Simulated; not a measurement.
B7C2⁻, relaxed as a singlet with RKS B3LYP-D4/def2-SVPD, starting from the GFN1-xTB geometry. Force threshold 0.02 eV/Å.

The structure comes from a short search, and lower isomers may exist.

Start:

```tsv
atom	x (Å)	y (Å)	z (Å)
B1	1.095	1.245	0.902
B2	-1.022	1.230	-1.180
B3	-1.145	-1.472	-0.537
B4	0.869	-0.917	1.279
B5	0.085	-0.171	-0.783
B6	-1.672	-0.177	-1.282
B7	0.347	1.478	-0.467
C8	0.115	-1.489	0.174
C9	1.328	0.273	1.895
```

```json
{"step": "1", "energy (eV)": "-6798.7721", "largest force component (eV/Å)": "2.324", "SCF passes": "21"}
{"step": "2", "energy (eV)": "-6799.1903", "largest force component (eV/Å)": "1.582", "SCF passes": "28"}
{"step": "3", "energy (eV)": "-6799.5403", "largest force component (eV/Å)": "0.740", "SCF passes": "27"}
{"step": "4", "energy (eV)": "-6799.6892", "largest force component (eV/Å)": "0.745", "SCF passes": "26"}
{"step": "5", "energy (eV)": "-6799.7655", "largest force component (eV/Å)": "0.528", "SCF passes": "22"}
{"step": "6 (rejected)", "energy (eV)": "-6799.7617", "largest force component (eV/Å)": "0.860", "SCF passes": "28"}
{"step": "7", "energy (eV)": "-6799.8075", "largest force component (eV/Å)": "0.110", "SCF passes": "28"}
{"step": "8", "energy (eV)": "-6799.8141", "largest force component (eV/Å)": "0.144", "SCF passes": "23"}
{"step": "9", "energy (eV)": "-6799.8147", "largest force component (eV/Å)": "0.044", "SCF passes": "24"}
{"step": "10", "energy (eV)": "-6799.8150", "largest force component (eV/Å)": "0.025", "SCF passes": "23"}
{"step": "11", "energy (eV)": "-6799.8150", "largest force component (eV/Å)": "0.004", "SCF passes": "16"}
```

Force components are those of the run's own axes.

End:

```
atom   x (Å)   y (Å)   z (Å)
  B1   1.113   1.092   0.896
  B2  -0.901   1.175  -1.360
  B3  -1.042  -1.522  -0.686
  B4   0.878  -0.765   1.208
  B5  -0.351  -0.049  -0.374
  B6  -1.499  -0.267  -1.579
  B7   0.166   1.587  -0.305
  C8  -0.083  -1.461   0.358
  C9   1.720   0.210   1.840
```

Bonds formed: B1–B4 (atoms count from 1).

No frequencies were taken in this run, so the end may be a saddle point.

It took 28 s on 4 threads of Arm Neoverse V2 on a shared host.
